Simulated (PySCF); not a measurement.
Geometries of 5 isomers of CH11GeNSi2, from PBE0-D3(BJ)/def2-SVP geometry optimisation, gas phase in PySCF. One conformer each, no zero-point energy, no frequencies.

Task: Which is lowest in electronic energy at this level?
A.
```xyz
16
angstrom
Si     1.943   -0.127    1.022
C      1.373   -1.326   -0.311
Si     0.063   -0.576   -1.432
N     -1.055    0.401   -0.525
Ge    -2.318   -0.171    0.681
H      0.905    0.011    2.088
H      3.207   -0.602    1.668
H      2.206    1.227    0.439
H      2.233   -1.646   -0.923
H      0.977   -2.232    0.178
H     -0.637   -1.676   -2.172
H      0.718    0.332   -2.425
H     -1.081    1.389   -0.753
H     -3.733   -0.190    0.063
H     -1.909   -1.600    1.078
H     -2.316    0.758    1.909
```
B.
```xyz
16
angstrom
Si     1.806    0.160    1.089
C      1.464   -1.106   -0.262
Ge     0.181   -0.453   -1.582
N     -1.033    0.636   -0.717
Si    -2.192    0.154    0.479
H      0.651    0.268    2.030
H      3.012   -0.240    1.882
H      2.074    1.505    0.492
H      2.404   -1.355   -0.783
H      1.090   -2.039    0.190
H     -0.534   -1.626   -2.288
H      0.882    0.445   -2.620
H     -1.128    1.562   -1.121
H     -3.592    0.037   -0.045
H     -1.766   -1.193    0.970
H     -2.232    1.112    1.629
```
C.
```xyz
16
angstrom
C     -2.286    0.315    0.436
N     -1.047    0.997    0.137
Si     0.441    0.659    0.975
Si     1.353   -1.480    0.563
Ge     2.017    2.325    0.333
H     -3.153    0.911    0.109
H     -2.377   -0.689   -0.023
H     -2.383    0.183    1.526
H     -0.961    1.267   -0.837
H      0.171    0.750    2.446
H      1.725   -1.612   -0.883
H      0.375   -2.569    0.884
H      2.587   -1.703    1.383
H      3.430    1.967    0.830
H      2.069    2.428   -1.205
H      1.636    3.709    0.890
```
D.
```xyz
16
angstrom
C     -2.091   -0.547    0.372
Ge    -0.836    0.805   -0.247
N      0.874    0.335    0.327
Si     1.303   -1.358    0.388
Si     2.069    1.569    0.652
H     -3.114   -0.262    0.084
H     -1.869   -1.527   -0.075
H     -2.045   -0.638    1.467
H     -1.145    2.187    0.358
H     -0.855    0.900   -1.789
H      0.797   -2.074   -0.826
H      0.731   -2.053    1.584
H      2.792   -1.481    0.435
H      3.054    1.061    1.655
H      2.831    1.985   -0.570
H      1.389    2.784    1.197
```
E.
```xyz
16
angstrom
C     -1.808   -0.595    0.650
N     -0.766   -1.494    0.214
Ge     0.094   -1.182   -1.388
Si     1.317    0.830   -1.004
Si     1.962    0.743    1.249
H     -2.055   -0.768    1.711
H     -2.753   -0.653    0.072
H     -1.456    0.449    0.581
H     -1.002   -2.470    0.370
H     -0.875   -1.095   -2.599
H      1.040   -2.380   -1.597
H      2.519    0.895   -1.894
H      0.480    2.045   -1.263
H      2.896    1.863    1.585
H      2.659   -0.551    1.517
H      0.761    0.852    2.132
```

Result: D. That is `[CH3][GeH2][N]([SiH3])[SiH3]`, 7.3 kcal/mol below the next.

| SMILES | atoms numbered as above | E (Eh) | relative (kcal/mol) | relative (kJ/mol) | dipole (D) |
| --- | --- | --- | --- | --- | --- |
| [CH3][GeH2][N]([SiH3])[SiH3] | [CH3:1][GeH2:2][N:3]([SiH3:4])[SiH3:5] | -2754.37313 | 0.0 | 0.0 | 1.36 |
| [SiH3]C[SiH2][NH][GeH3] | [SiH3:1][CH2:2][SiH2:3][NH:4][GeH3:5] | -2754.36155 | 7.3 | 30.4 | 0.50 |
| [SiH3][CH2][GeH2][NH][SiH3] | [SiH3:1][CH2:2][GeH2:3][NH:4][SiH3:5] | -2754.35635 | 10.5 | 44.0 | 1.09 |
| CN[Si@@H]([SiH3])[GeH3] | [CH3:1][NH:2][Si@@H:3]([SiH3:4])[GeH3:5] | -2754.34091 | 20.2 | 84.6 | 1.41 |
| C[NH][GeH2][SiH2][SiH3] | [CH3:1][NH:2][GeH2:3][SiH2:4][SiH3:5] | -2754.32911 | 27.6 | 115.6 | 1.22 |

As drawn, the highest has an N–H bond and an Si–Si bond, which the lowest lacks.

Timing: 5 timed runs behind this (PBE0-D3(BJ)/def2-SVP geometry optimisation; inputs of 16 atoms) took 1.9 to 3.7 min of wall time each (median 2.8 min), on one thread (processor not recorded).
